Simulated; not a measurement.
Values are calculated unless marked as measured or tabulated.
Bh0.5-, configuration [Rn] 5f14 6d3.5 7s2 7p2 (fractional occupations, a model configuration).

Code: a radial shooting solver on a logarithmic mesh with Libxc functionals. Model: Dirac Kohn-Sham, PBEsol, spin-unpolarised, spherical densities, finite nucleus; open shells are shared between the two j in proportion to 2j + 1; Fermi nuclear charge, rms radius 5.97 fm (estimated from 0.836 A^(1/3) + 0.57 fm).

Energy parts (Ry):
total: -83565.9013
kinetic: 113680.1456
electron-nucleus: -226251.5000
Hartree: 30267.2719
exchange-correlation: -1261.8188

Orbitals (lengths in bohr, moments of r in powers of bohr):
orbital      occ.  eigenvalue (Ry)   <1/r>      <r^2>
1s1/2           2        -12435.81   166.1  0.0001653
2s1/2           2        -2471.455   43.77   0.002368
2p1/2           2        -2402.571   44.10   0.001555
2p3/2           4        -1786.208   27.21   0.002705
3s1/2           2        -653.1447   15.53    0.01552
3p1/2           2        -619.9843   15.52    0.01364
3p3/2           4        -472.5448   11.02    0.01962
3d3/2           4        -420.4596   10.92    0.01443
3d5/2           6        -393.8357   10.19    0.01597
4s1/2           2        -181.2550   6.636    0.07009
4p1/2           2        -165.3173   6.548    0.06838
4p3/2           4        -124.0979   5.013    0.09300
4d3/2           4        -99.13860   4.845    0.08909
4d5/2           6        -92.16771   4.584    0.09628
4f5/2           6        -59.30943   4.362    0.08409
4f7/2           8        -57.29976   4.264    0.08729
5s1/2           2        -44.54784   3.049     0.2768
5p1/2           2        -37.63232   2.943     0.2900
5p3/2           4        -26.27919   2.346     0.3936
5d3/2           4        -16.18458   2.135     0.4569
5d5/2           6        -14.54064   2.026     0.4963
5f5/2           6         -2.97805   1.597     0.7941
5f7/2           8         -2.67721   1.553     0.8386
6s1/2           2         -7.30336   1.308      1.240
6p1/2           2         -5.01398   1.191      1.466
6p3/2           4         -2.95757  0.9352      2.178
6d3/2         1.4         -0.50372  0.6556      4.553
6d5/2         2.1         -0.36502  0.6050      5.368
7s1/2           2         -0.55708  0.4631      8.594
7p1/2    0.666667         -0.15136  0.3541      15.10
7p3/2     1.33333         -0.01460  0.2477      32.45

The highest occupied level is 7p3/2 at -0.199 eV. The density falls to 0.001 e/bohr^3 at r = 5.33 bohr. The electron density at the nucleus is 2.241e+07 e/bohr^3.

Timing: the run behind this took 0.25 s of wall time on one thread (processor not recorded).
